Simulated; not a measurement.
Reactions of `[CH3][GaH][SeH]`.

Gas-phase electronic energies from the program, PBE0-D4/def2-TZVP geometries. CCSD(T)/CBS is the MP2 limit (def2-TZVPP, def2-QZVPP) plus CCSD(T) − MP2 in def2-TZVPP, frozen cores. This one scheme is used for every species, atoms too. DFT in def2-TZVPP. Open shells (•) are unrestricted, without spin–orbit coupling. Spin–orbit coupling would lower the free atoms: a little for Cl. Bonds to Ga, Se are less sure, by a few kJ/mol each and by 10 to 20 or more in all where they break to atoms, as the def2 sets lack core-valence functions. Scalar relativity is left out up to krypton. One conformer a species, not always the lowest.

```json
{"reaction": "`[CH3][GaH][SeH]` + `FC[SiH3]` → `FC([SiH3])[SeH]` + `[CH3][GaH2]`", "CCSD(T)/CBS(def2) (kJ/mol)": "?"}
{"reaction": "`[CH3][GaH][SeH]` + H₂ → `[GaH2][SeH]` + CH₄", "CCSD(T)/CBS(def2) (kJ/mol)": "?"}
{"reaction": "`[CH3][GaH][SeH]` + H–F → `[CH3][GaH][F]` + H₂Se", "CCSD(T)/CBS(def2) (kJ/mol)": "20"}
{"reaction": "`[CH3][GaH][SeH]` + `OCF` → `[CH3][GaH][O]CF` + H₂Se", "CCSD(T)/CBS(def2) (kJ/mol)": "44"}
{"reaction": "`[CH3][GaH][SeH]` + H–F → `[F][GaH][SeH]` + CH₄", "CCSD(T)/CBS(def2) (kJ/mol)": "-95"}
{"reaction": "`[CH3][GaH][SeH]` + `[OH]`• → `[CH3][Ga][SeH]`• + H₂O", "CCSD(T)/CBS(def2) (kJ/mol)": "?"}
{"reaction": "`[CH3][GaH][SeH]` → `[CH2]` (triplet) + `[GaH2][SeH]`", "CCSD(T)/CBS(def2) (kJ/mol)": "476"}
{"reaction": "`[CH3][GaH][SeH]` + Cl• → `[CH3][Ga][SeH]`• + HCl", "CCSD(T)/CBS(def2) (kJ/mol)": "-94"}
{"reaction": "`[CH3][GaH][SeH]` + ethane → `CC[SeH]` + `[CH3][GaH2]`", "CCSD(T)/CBS(def2) (kJ/mol)": "169"}
{"reaction": "`[CH3][GaH][SeH]` + H₂O → `[OH][GaH][SeH]` + CH₄", "CCSD(T)/CBS(def2) (kJ/mol)": "-68"}
```

Fill in the missing values. (Estimate.)

The calculation gave: `[CH3][GaH][SeH]` + `FC[SiH3]` → `FC([SiH3])[SeH]` + `[CH3][GaH2]`: +158.6 kJ/mol; `[CH3][GaH][SeH]` + H₂ → `[GaH2][SeH]` + CH₄: -27.4 kJ/mol; `[CH3][GaH][SeH]` + `[OH]`• → `[CH3][Ga][SeH]`• + H₂O: -172.7 kJ/mol.

Largest T1 diagnostic: 0.013, for `[CH3][GaH][O]CF`.

Wall times of runs on species here (2 to 11 atoms): PBE0-D4/def2-TZVPP single point (21 runs), 0.05 to 4.4 s each on 2 to 4 threads; CCSD(T)/def2-TZVPP single point (21 runs), 0.1 s to 6.4 min each on 2 to 4 threads, plus one NVIDIA H100 GPU for one of the runs; PBE0-D4/def2-TZVP relaxation (21 runs), 0.15 to 87 s each on 2 to 4 threads; PBE0-D4/def2-TZVP vibrational analysis (19 runs), 0.15 s to 2.3 min each on 2 to 4 threads. They ran on various AMD EPYC, Arm Neoverse and Intel Xeon processors (where recorded). Some hosts and some GPUs were shared with other jobs. The program was a development build.
